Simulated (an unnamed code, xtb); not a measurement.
## Two isomers of C4H10BN

We compare a, `NB1CCCC1`, a singlet, with b, `CB(N)C1CC1`, a singlet. Both are isolated molecules in the gas phase, relaxed with PBE0-D3(BJ)/def2-SVP; the shapes shown needn't be the lowest conformers.

a (Å):

| atom | x (Å) | y (Å) | z (Å) |
| --- | --- | --- | --- |
| C | -0.0388 | 1.0665 | 1.4273 |
| C | 1.4021 | 0.7570 | 0.9936 |
| C | 1.4340 | 1.0189 | -0.5159 |
| C | 0.1187 | 0.4365 | -1.0553 |
| B | -0.8933 | 0.6585 | 0.1504 |
| N | -2.2805 | 0.5201 | 0.0975 |
| H | -2.7820 | 0.2885 | -0.7496 |
| H | -2.8802 | 0.6417 | 0.9025 |
| H | -0.3316 | 0.6032 | 2.3832 |
| H | -0.1589 | 2.1593 | 1.5653 |
| H | 2.1672 | 1.3313 | 1.5413 |
| H | 1.6193 | -0.3105 | 1.1783 |
| H | 2.3360 | 0.6097 | -0.9997 |
| H | 1.4514 | 2.1096 | -0.6915 |
| H | -0.1863 | 0.8415 | -2.0337 |
| H | 0.2259 | -0.6573 | -1.1949 |

b (Å):

```yaml
atoms:
  - { symbol: C, position_ang: [-0.2822, 2.5103, -1.0651] }
  - { symbol: C, position_ang: [-1.0230, 0.2634, 0.2976] }
  - { symbol: C, position_ang: [-0.6918, -0.5648, 1.5228] }
  - { symbol: C, position_ang: [-0.9921, -1.2503, 0.2379] }
  - { symbol: B, position_ang: [0.0878, 1.1174, -0.4159] }
  - { symbol: N, position_ang: [1.4061, 0.6419, -0.4756] }
  - { symbol: H, position_ang: [-0.7179, 3.1795, -0.3035] }
  - { symbol: H, position_ang: [-1.0672, 2.3747, -1.8288] }
  - { symbol: H, position_ang: [0.5630, 3.0360, -1.5363] }
  - { symbol: H, position_ang: [1.7090, -0.2398, -0.0823] }
  - { symbol: H, position_ang: [2.1517, 1.1573, -0.9231] }
  - { symbol: H, position_ang: [-2.0299, 0.6948, 0.3030] }
  - { symbol: H, position_ang: [0.3417, -0.5480, 1.8839] }
  - { symbol: H, position_ang: [-1.4353, -0.6176, 2.3230] }
  - { symbol: H, position_ang: [-1.9445, -1.7797, 0.1448] }
  - { symbol: H, position_ang: [-0.1723, -1.7212, -0.3143] }
```

Problem. Estimate E(b) − E(a) at the level CCSD(T)/def2-SVP + ΔMP2/def2-TZVPP.

Solution. Calculated at CCSD(T)/def2-SVP + ΔMP2/def2-TZVPP: E(b) − E(a) = +0.734 eV, so structure a lies lower.

Level by level:

```
                             level              geometry  E(b) − E(a) (eV)  departure from the last row (eV)  job, with rough time for the two
                          GFN2-xTB              GFN2-xTB              +0.794                            +0.060                      optimisation
                         HF/STO-3G              GFN2-xTB              +1.549                            +0.814               single point, 0.3 s
                r2SCAN-D4/def2-SVP              GFN2-xTB              +0.741                            +0.006               single point, 3.1 s
              PBE0-D3(BJ)/def2-SVP  PBE0-D3(BJ)/def2-SVP              +0.801                            +0.066                optimisation, 25 s
                       HF/def2-SVP  PBE0-D3(BJ)/def2-SVP              +0.745                            +0.011           part of the CCSD(T) run
                      MP2/def2-SVP  PBE0-D3(BJ)/def2-SVP              +0.751                            +0.017           part of the CCSD(T) run
                  CCSD(T)/def2-SVP  PBE0-D3(BJ)/def2-SVP              +0.770                            +0.036                      single point
CCSD(T)/def2-SVP + ΔMP2/def2-TZVPP  PBE0-D3(BJ)/def2-SVP              +0.734                                                  single point, 49 s
```

As drawn, both hold the same kinds of bond in the same numbers. Structure a has 0 methyl groups, b 1. Structure a has a 5-membered ring, b a 3-membered ring.

None of the levels shown reverses the order. The largest departure from CCSD(T)/def2-SVP + ΔMP2/def2-TZVPP is that of HF/STO-3G, 0.814 eV. The last row adds to CCSD(T) the change of the MP2 difference between the two basis sets, here −0.036 eV.

With thermal terms from frequencies at re-optimised GFN2-xTB minima (ideal gas, soft modes damped towards free rotors, one conformer each, 298.15 K, 1 atm): on the last row, ΔE + ΔZPE = +0.664, ΔH = +0.698, ΔG = +0.597 eV.

The correlated steps freeze 6 core orbitals. Run with the unnamed code, xtb 6.7.1; the last row on 4 threads of Arm Neoverse V1 on a shared host.
